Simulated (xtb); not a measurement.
H$_{4}$F$_{2}$Ga$_{2}$, singlet, geometry from GFN2-xTB (such geometries of metal compounds can be far from the true shape); xtb with GFN2-xTB with GBSA(toluene).

Input for xtb:
```
$ xtb mol.xyz --gfn 2 --gbsa toluene --json

# file mol.xyz
8

Ga     1.56446201     0.01320108     0.00068489
Ga    -1.56446201    -0.01320108    -0.00068489
F     -0.01047728     1.24119614     0.00902794
H      2.15845771     0.00795785     1.41089961
H      2.15951905     0.02847765    -1.40900930
F      0.01047728    -1.24119614    -0.00902794
H     -2.15951905    -0.02847765     1.40900930
H     -2.15845771    -0.00795785    -1.41089961
```

What the program printed (banner, timings and long lists left out):

```
   ID    Z sym.   atoms
    1   31 Ga     1, 2
    2    9 F      3, 6
    3    1 H      4, 5, 7, 8

           -------------------------------------------------
          |                Calculation Setup                |
           -------------------------------------------------

molecular fragmentation (1/2 indicates fragments):
11111112
# atoms in fragment 1/2:     7     1
 fragment masses (1/2) :      180.47        1.01
CMA distance (Bohr)    :   4.900
constraining FC (au)   :  0.0500

           -------------------------------------------------
          |                 G F N 2 - x T B                 |
           -------------------------------------------------

      * Solvation model:               GBSA
        Solvent                        toluene
        Parameter file                 internal GFN2-xTB/GBSA
        Dielectric constant                7.0000E+00
        Reference state                gsolv [1 M gas/solution]
        Free energy shift                  4.5239E-03 Eh       2.8388E+00 kcal/mol
        Temperature                        2.9815E+02 K
        Density                            8.6700E-01 kg/L
        Solvent mass                       9.2140E+01 g/mol
        Interaction kernel             Still
        Born radius scaling (c1)           1.5686E+00
        Born radii integrator          GBOBC
        Born offset                        0.0000E+00 a0       0.0000E+00 AA
        H-bond correction              false
        Ion screening                  false
        Surface tension                    1.0000E-05 Eh       1.5569E+01 dyn/cm
        Grid points                               230 per atom

          ...................................................
          :                      SETUP                      :
          :.................................................:
          :  # basis functions                  32          :
          :  # atomic orbitals                  30          :
          :  # shells                           14          :
          :  # electrons                        24          :
          :  max. iterations                   250          :
          :  Hamiltonian                  GFN2-xTB          :
          :  restarted?                      false          :
          :  GBSA solvation                   true          :
          :  PC potential                    false          :
          :  electronic temp.          300.0000000     K    :
[...]
         :: total energy             -14.052383547076 Eh    ::
[...]
     2  31 Ga       3.432     0.287   211.469    32.611
     3   9 F        1.311    -0.277    12.056     4.103
     4   1 H        0.910    -0.005     3.146     2.775
     5   1 H        0.910    -0.005     3.146     2.775
     6   9 F        1.311    -0.277    12.056     4.103
     7   1 H        0.910    -0.005     3.146     2.775
     8   1 H        0.910    -0.005     3.146     2.775

 Mol. C6AA /au·bohr⁶  :       1778.590222
 Mol. C8AA /au·bohr⁸  :     127572.423799
 Mol. α(0) /au        :         84.526643

Wiberg/Mayer (AO) data.
largest (>0.10) Wiberg bond orders for each atom

 ---------------------------------------------------------------------------
     #   Z sym  total        # sym  WBO       # sym  WBO       # sym  WBO
 ---------------------------------------------------------------------------
     1  31 Ga   2.803 --     4 H    0.794     5 H    0.794     3 F    0.583
                             6 F    0.583
     2  31 Ga   2.803 --     8 H    0.794     7 H    0.794     6 F    0.583
                             3 F    0.583
     3   9 F    1.278 --     1 Ga   0.583     2 Ga   0.583
     4   1 H    1.000 --     1 Ga   0.794     5 H    0.156
     5   1 H    1.000 --     1 Ga   0.794     4 H    0.156
     6   9 F    1.278 --     2 Ga   0.583     1 Ga   0.583
     7   1 H    1.000 --     2 Ga   0.794     8 H    0.156
     8   1 H    1.000 --     2 Ga   0.794     7 H    0.156
 ---------------------------------------------------------------------------

Topologies differ in total number of bonds
Writing topology from bond orders to xtbtopo.mol

molecular dipole:
                 x           y           z       tot (Debye)
 q only:       -0.000      -0.000       0.000
   full:       -0.000      -0.000       0.000       0.000
molecular quadrupole (traceless):
                xx          xy          yy          xz          yz          zz
 q only:        6.292       0.098      -5.333       0.003      -0.032      -0.959
  q+dip:        1.365       0.050      -4.516      -0.000      -0.056       3.151
   full:        4.430       0.047      -1.156       0.003       0.015      -3.274

           -------------------------------------------------
          | TOTAL ENERGY              -14.052383547076 Eh   |
          | GRADIENT NORM               0.005114611651 Eh/α |
          | HOMO-LUMO GAP               6.260659689709 eV   |
           -------------------------------------------------

normal termination of xtb
```
